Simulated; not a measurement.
Someone proposes this structure and relaxes it. Ge2H3O, drawn as [H]/[Ge]=[GeH]\[OH].

```xyz
6

Ge    -0.3328     0.6273     0.7177
Ge     2.0025     0.5515     0.2026
O     -1.0184    -1.0707     0.0227
H     -0.8234     1.8873    -0.2371
H      2.1884    -0.8993    -0.5490
H     -2.0163    -1.0961    -0.1569
```
Charge 0, spin multiplicity 2.

Does this structure survive relaxation with B3LYP (VWN5)-D3(BJ)/def2-TZVP, unrestricted, and what comes out?

After 12 energy evaluations the energy has fallen by 20.6 kcal/mol and the intended bonds are there. The end point (Cs): minimum.

Final geometry:
```xyz
6

Ge    -0.1402     0.5108     0.0544
Ge     2.2830     0.6272     0.0423
O     -1.1106    -0.9868    -0.0910
H     -1.2192     1.6387     0.1814
H      2.2484    -0.9627    -0.1217
H     -2.0614    -0.8272    -0.0654
```

Another isomer, drawn as [OH][Ge]=[GeH2] with two hydrogens on the terminal Ge, ends 4.52 kcal/mol lower at this level (bonds 1 Ge–Ge, 2 Ge–H, 1 Ge–O, 1 H–O; C1). At the end point <S²> = 0.75. Bonds are judged by distance (1.2 times the sum of covalent radii, 1.32 for bridging hydrogen, 1.5 where pieces are held stiffly; atoms across a flat four-ring of two O, N, S or halogen bridges, and doubly bridged s-block atoms, are not joined).
